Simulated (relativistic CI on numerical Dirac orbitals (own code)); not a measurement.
## What each ingredient does to the levels of Md⁷⁵⁺

Base calculation: Dirac-Coulomb-Breit CI, KLI orbitals optimised for each configuration, model QED (radiative potential, 1s self-energy scaled to tabulated hydrogen-like ionisation energies), unscaled Slater integrals.

Configuration list (outside the closed core [Ne]): 3s2 3p6 3d8, 3s2 3p5 3d9, 3s2 3p4 3d10, 3s 3p6 3d9, 3p6 3d10, 3s 3p5 3d10, 3s2 3p6 3d7 4s, 3s2 3p6 3d7 4p, 3s2 3p4 3d9 4s, 3s2 3p6 3d7 4d, 3s2 3p5 3d8 4s, 3s2 3p6 3d7 4f, 3s2 3p4 3d9 4p, 3s2 3p4 3d9 4d, 3s2 3p6 3d6 4s2, 3s2 3p5 3d8 4p, 3s 3p5 3d9 4s, 3s2 3p6 3d6 4s 4p, 3s2 3p5 3d8 4d, 3s 3p5 3d9 4p, 3s2 3p6 3d7 5s, 3s2 3p6 3d6 4s 4d, 3s2 3p5 3d8 4f, 3s2 3p6 3d6 4p2, 3s 3p6 3d8 4s, 3s2 3p5 3d7 4s2, 3s 3p5 3d9 4d, 3s2 3p6 3d7 5p, 3s2 3p6 3d6 4p 4d, 3s2 3p6 3d7 5d, 3p6 3d9 4s, 3s2 3p5 3d7 4s 4p, 3s2 3p6 3d7 5f, 3s 3p6 3d8 4p, 3s2 3p6 3d7 5g, 3p6 3d9 4p. Levels of other configurations are missing.

The lowest level and the first level of each name with at least 55 % of one term (blank where a level has no safe partner in the second run):

```tsv
Level	Base (eV)	Shift (eV)
3s2 3p6 3d8 3F_4	0.00	0.00
3s2 3p6 3d8 1S_0	46.72	-0.13
3s2 3p6 3d8 3F_3	293.74	-0.18
3s2 3p6 3d8 1G_4	314.19	-0.07
3s2 3p6 3d8 3P_1	317.56	-0.14
3s2 3p6 3d8 3F_2	598.20	-0.22
3s2 3p6 3d8 3P_0	635.79	-0.33
3s2 3p5 3d9 3F°_4	849.81	-0.61
3s2 3p5 3d9 3D°_3	889.07	+0.24
3s2 3p5 3d9 1P°_1	906.10	+1.07
3s2 3p5 3d9 3P°_0	1178.67	+0.10
3s2 3p4 3d10 3P_2	1747.28	+1.15
3s2 3p4 3d10 1S_0	1779.15	+1.33
3s2 3p5 3d9 3F°_2	2687.75	-0.48
3s 3p6 3d9 3D_3	2809.11	
3s 3p6 3d9 3D_1	3108.13	
3s2 3p4 3d10 3P_1	3283.67	+1.03
3s2 3p4 3d10 1D_2	3304.53	-7.09
3s 3p5 3d10 3P°_2	3662.66	
3s2 3p6 3d7 4s 5F_4	3713.18	
3s 3p5 3d10 1P°_1	3717.23	
3s2 3p6 3d7 4s 3H_6	3733.08
```

At this charge energies of transitions that change n are usually good to better than 1 %, and those within a shell (Δn = 0) to a few per cent.

(1) One thing was changed in a second run, which moved the levels as shown. Which?
A. QED terms removed
B. non-relativistic limit
C. Breit term removed
D. only the first 3 configurations

Answers

(1) D. Only the first 3 configurations. With fewer configurations the levels that remain lose their mixing partners.

LS names give the leading component of a level, which can be under half, so a name can repeat, a term be missing and a line seem to break the LS rules.

Cost: of two timed runs behind this, the shorter took 0.09 s of wall time and the longer 6.8 s, on one thread (processor not recorded).
